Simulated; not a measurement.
Cm I, 96 electrons, occupied as [Rn] 5f7 6d1 7s2. All-electron calculation, scalar-relativistic Kohn-Sham, r2SCAN, spin-polarised, spherical densities, finite nucleus; open shells are filled with parallel spins first (spin-orbit coupling, left out, can overturn this in heavy ions); meta-GGA in the generalised Kohn-Sham scheme; Fermi nuclear charge, rms radius 5.8153 fm. Program: a radial shooting solver on a logarithmic mesh with Libxc functionals.

Radial electron density D(r) = 4 pi r^2 rho(r):

r (bohr)  D(r) (e/bohr)   spin D(r)
0.001382          40.85    0.000115
0.001903          58.32    0.000157
0.002621          80.03    0.000198
0.003638          104.7    0.000217
0.005011          126.6    0.000170
0.0069            139.5  -0.0000137
0.009579          138.0   -0.000440
0.01319           126.7    -0.00115
0.01817           124.7    -0.00204
0.02502           150.2    -0.00278
0.03473           186.4    -0.00260
0.04782           182.4     0.00175
0.06586           152.6      0.0322
0.09143           171.0       0.192
0.1259            178.8       0.684
0.1734            123.4        1.49
0.2388            129.2        1.70
0.3315            117.1       0.463
0.4565            56.49       0.260
0.6286            44.78        3.72
0.8727            30.50        6.84
1.202             16.60        5.63
1.655             9.131        2.76
2.279             3.484        1.05
3.164             1.315       0.414
4.357            0.6374       0.111
6                0.1881    0.000640
8.329           0.02129    -0.00265
11.47         0.0008363   -0.000119

D(r) has 4 maxima, at r = 0.00784, 0.0398, 0.112, 0.274 bohr, and minima at 0.0161, 0.0702, 0.195 bohr, inside which lie 1.82, 10.78, 30.14 electrons.

Run time: the calculation behind this took 0.35 s of wall time on one thread (processor not recorded).
